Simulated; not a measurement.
Ionisation ladder of fermium, from Fm to Fm2+. Each ion is in the ground configuration listed by NIST, and IE = E(next ion) - E(this ion). Method: Dirac Kohn-Sham, PBEsol, spin-unpolarised, spherical densities, finite nucleus; open shells fill j = l - 1/2 first; Fermi nuclear charge, rms radius 5.89 fm (estimated from 0.836 A^(1/3) + 0.57 fm); computed with a radial shooting solver on a logarithmic mesh with Libxc functionals.

species  configuration  E (hartree)  IE, Delta-SCF (eV)  -e(HOMO) (eV)   HOMO  IE, NIST (eV)       kind  error (eV)
Fm       [Rn] 5f12 7s2  -34873.0772               6.761          3.937  5f7/2            6.5  semi-emp.      +0.261
Fm+      [Rn] 5f12 7s1  -34872.8287              12.523          9.550  7s1/2           12.4  semi-emp.      +0.123
Fm2+         [Rn] 5f12  -34872.3685              25.877         18.549  5f7/2           23.2  semi-emp.      +2.677

Reference values: NIST Atomic Spectra Database (exp. = measured, semi-emp. = semi-empirical, theory = theoretical value adopted there). The ionisation energy per charge of the ion left behind rises most, in proportion, at Fm2+ ([Rn] 5f12), from 6.262 to 8.626 eV. Against the entries that are not theoretical the mean signed error is +5.5 % and the largest +11.5 %. Spin polarisation and multiplet splitting are left out, so open shells lie too high by an amount that depends on their filling.

Beside tabulated values, note that spin-unpolarised runs miss the spin-polarisation part of the exchange energy of open shells.

Timing: 4 timed runs behind this took 0.18 to 2.8 s of wall time each, on one thread (processor not recorded).
